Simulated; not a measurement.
An input meant for C4H12Pb⁻, that is PbMe4 with one electron more (charge -1, doublet).

```yaml
crystal:
  periodic: [false, false, false]
  atoms:
    - {symbol: Pb, position_ang: [0.000009, 0.000000, -0.000379]}
    - {symbol: C, position_ang: [-0.004163, -0.033639, 4.992420]}
    - {symbol: H, position_ang: [-2.283079, 0.090122, 5.790217]}
    - {symbol: H, position_ang: [1.246155, 1.868884, 5.806248]}
    - {symbol: H, position_ang: [1.022040, -2.076888, 5.778050]}
    - {symbol: C, position_ang: [4.708691, 0.014546, -1.661083]}
    - {symbol: H, position_ang: [4.705705, -0.169633, -4.071751]}
    - {symbol: H, position_ang: [5.899656, -1.859388, -0.704434]}
    - {symbol: H, position_ang: [5.781266, 2.079595, -1.005132]}
    - {symbol: C, position_ang: [-2.355523, 4.086770, -1.637432]}
    - {symbol: H, position_ang: [-2.151397, 4.218444, -4.042883]}
    - {symbol: H, position_ang: [-1.355452, 6.043179, -0.628694]}
    - {symbol: H, position_ang: [-4.691158, 3.961102, -1.025695]}
    - {symbol: C, position_ang: [-2.348815, -4.067549, -1.693947]}
    - {symbol: H, position_ang: [-4.554076, -4.185277, -0.709972]}
    - {symbol: H, position_ang: [-1.081173, -6.034113, -1.084938]}
    - {symbol: H, position_ang: [-2.538709, -3.936222, -4.100594]}
basis:
  gaussian: {orbitals: def2-mTZVPP}
total_charge: -1
magnetization: {spin_polarized: true, initial_magnetization: 1}
hamiltonian: {xc: {name: B97}, pseudopotentials: {relativity: none}}
scf: {lower_state_search: off}
output: {forces: true}
```

```sh
$ dft run in.yaml --threads 4 --pin off --events-out ev --progress --plain --max-ram 4787MiB
```

Shortened log:

```
Functional definition: B97
1697 factors; integrals over basis functions are off by at most 4.2e-4 eV
mean field evaluation 1: about -9519.8758 eV, gradient 2.7e1 eV
mean field evaluation 2: about -9356.7814 eV, gradient 1.2e2 eV
mean field evaluation 4: about -9307.9389 eV, gradient 1.1e2 eV
mean field evaluation 8: about -9535.8824 eV, gradient 3.5e0 eV
mean field evaluation 16: about -9536.6365 eV, gradient 2.1e-6 eV
mean field -9536.63654333 eV, -350.4649288029 hartree, gradient 2.9e-6 eV, S^2 8.480395; 0 other end points of the search recorded, 0 dependent functions left out
reference -9536.63663289 eV, -350.4649320944 hartree; 30, 29 occupied and 142, 143 virtual orbitals, 1697 factors
Total energy: -9536.63663289 eV, -350.4649320944 hartree
Atom 0 at     0.000009     0.000000    -0.000379 Å, force    -0.000004     0.000012     0.000096 eV/Å
Atom 1 at    -0.004163    -0.033639     4.992420 Å, force    -0.000699    -0.004798     0.664530 eV/Å
Atom 2 at    -2.283079     0.090122     5.790217 Å, force     0.775853    -0.042085    -0.278331 eV/Å
Atom 3 at     1.246155     1.868884     5.806248 Å, force    -0.425635    -0.647673    -0.283782 eV/Å
Atom 4 at     1.022040    -2.076888     5.778050 Å, force    -0.349380     0.695709    -0.274210 eV/Å
Atom 5 at     4.708691     0.014546    -1.661083 Å, force     0.626640     0.001986    -0.221277 eV/Å
Atom 6 at     4.705705    -0.169633    -4.071751 Å, force    -0.005319     0.062710     0.822954 eV/Å
Atom 7 at     5.899656    -1.859388    -0.704434 Å, force    -0.411784     0.637951    -0.323493 eV/Å
Atom 8 at     5.781266     2.079595    -1.005132 Å, force    -0.371523    -0.703133    -0.221046 eV/Å
Atom 9 at    -2.355523     4.086770    -1.637432 Å, force    -0.313709     0.543980    -0.217526 eV/Å
Atom 10 at    -2.151397     4.218444    -4.042883 Å, force    -0.066333    -0.050355     0.821135 eV/Å
Atom 11 at    -1.355452     6.043179    -0.628694 Å, force    -0.337313    -0.671550    -0.341276 eV/Å
Atom 12 at    -4.691158     3.961102    -1.025695 Å, force     0.798385     0.037305    -0.206031 eV/Å
Atom 13 at    -2.348815    -4.067549    -1.693947 Å, force    -0.312503    -0.541434    -0.225579 eV/Å
Atom 14 at    -4.554076    -4.185277    -0.709972 Å, force     0.753917     0.045609    -0.332726 eV/Å
Atom 15 at    -1.081173    -6.034113    -1.084938 Å, force    -0.428418     0.675015    -0.205067 eV/Å
Atom 16 at    -2.538709    -3.936222    -4.100594 Å, force     0.067823    -0.039248     0.821630 eV/Å
Dipole moment:    -0.000049    -0.000014    -0.000284 e Å
Checks for a lower state left out: stability, starts, cluster_reference, orbital_swaps, neighbouring_geometries, increment
```

**Question.** Something in this input is off. What?

**Answer.** The geometry is stretched to more than twice its size. The calculation finished and met its thresholds. The result belongs to that input, not to the species as meant. The highest occupied level of an anion often lies above zero with these methods, and sets without diffuse functions describe the outer electron poorly. The charge -1 doublet is spin-contaminated (final ⟨S²⟩ up to 8.48, 0.75 for a pure state).

Cost: the run behind this (17 atoms in its input) took 7 s on 4 threads of Intel Xeon at 2.7 GHz. The host was shared, and the program was a development build.
